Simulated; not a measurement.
Results at the PBE0-D4/def2-TZVP geometry: HOMO energy (ωB97M-V/def2-TZVPP) -8.99 eV; size of the dipole moment (ωB97M-V/def2-TZVPP) 10.03 D; HOMO–LUMO gap (B3LYP/def2-TZVPP) 5.95 eV.

Each molecule was computed in one conformer, which needn't be the lowest.

Task: Which molecule gave them?
A. `C[P+](C)(C)[Ag-][Cl]`
B. `CC[P+](CC)(CC)[In-]([F])([F])[F]`
C. `C[P+](C)(C)[Fe-5]([C]#[O+])([C]#[O+])([C]#[O+])[C]#[O+]`
D. `CC[P+](CC)(CC)[Au-][O]C`

Result: A. The others give `CC[P+](CC)(CC)[Au-][O]C`: -7.99, 7.77, 5.12; `CC[P+](CC)(CC)[In-]([F])([F])[F]`: -10.52, 9.16, 6.91; `C[P+](C)(C)[Fe-5]([C]#[O+])([C]#[O+])([C]#[O+])[C]#[O+]`: -8.35, 5.13, 5.35.

B3LYP here is the variant with VWN-RPA as its local correlation; programs differ in this.

Wall times of runs on species here: PBE0-D4/def2-TZVP relaxation (4 runs), 19 to 66 s each. They ran on one NVIDIA H100 GPU, with 2 to 11 threads of AMD EPYC 7R13 (where recorded). Some shared hosts and GPUs; development build.
